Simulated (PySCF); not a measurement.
# Correlation energy of Sg⁹³⁺ (seaborgium, charge +93)

[Ne] 3s2 3p1, 2P determinant. Calculation: PySCF 2.14, in an even-tempered Gaussian basis (16 s from 38 bohr⁻², ratio 2.5; 13 p from 49 bohr⁻², ratio 2.5; 4 d from 180 bohr⁻², ratio 2.7; 4 f from 280 bohr⁻², ratio 2.7); the spin-free X2C one-electron Hamiltonian (Gaussian nucleus). Frozen: 1s2; 11 electrons correlated; the 18 highest virtual orbitals of each spin left out.

| level | correlation energy (mhartree) |
| --- | --- |
| CCSD | -563.58 |
| (T) | -0.12 |
| CCSD(T) | -563.70 |

Diagnostics: T1 = 7.3e-05, D1 = 0.0003, largest double amplitude 0.011.

Spin-orbit coupling, absent here, splits the open shell strongly.

Cost of the coupled-cluster step: roughly 22 core-seconds, for 11 correlated electrons.

At this charge the one-electron X2C treatment keeps the bare 1/r₁₂, with no two-electron picture change or Breit term. The effect here is smaller than on the frozen 1s shell; and a scalar Hamiltonian misses the large spin-orbit splitting of the p shells, which matters for ns² → np² pairs.
